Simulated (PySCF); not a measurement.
**Electron correlation in At⁻ (astatine, charge -1)**

[Rn], closed-shell 1S. Computed with PySCF 2.14 in aug-cc-pwCVTZ-DK3 with one added diffuse shell each of s, d, f type (12s10p9d6f1g, 138 functions), with the spin-free X2C one-electron Hamiltonian (Gaussian nucleus). Frozen: [Kr] 4d10 4f14; 26 electrons correlated.

MP2 pair energies summed by pair of shells (mhartree):

```
 pair   energy  share (%)
5d-5d  -286.22       35.1
5d-6p  -128.53       15.8
5p-5d  -108.89       13.4
6p-6p   -97.26       11.9
5d-6s   -59.08        7.2
6s-6p   -35.58        4.4
5p-5p   -30.86        3.8
5s-5d   -19.82        2.4
5s-5p   -14.09        1.7
5p-6p   -13.13        1.6
5p-6s   -10.45        1.3
6s-6s    -6.25        0.8
5s-5s    -2.64        0.3
5s-6p    -1.43        0.2
5s-6s    -1.11        0.1
```

Total MP2 correlation energy: -815.35 mhartree.

Same-spin part -287.61 and opposite-spin part -527.74 mhartree; SCS-MP2 scales them by 1/3 and 6/5 to -729.16 mhartree.
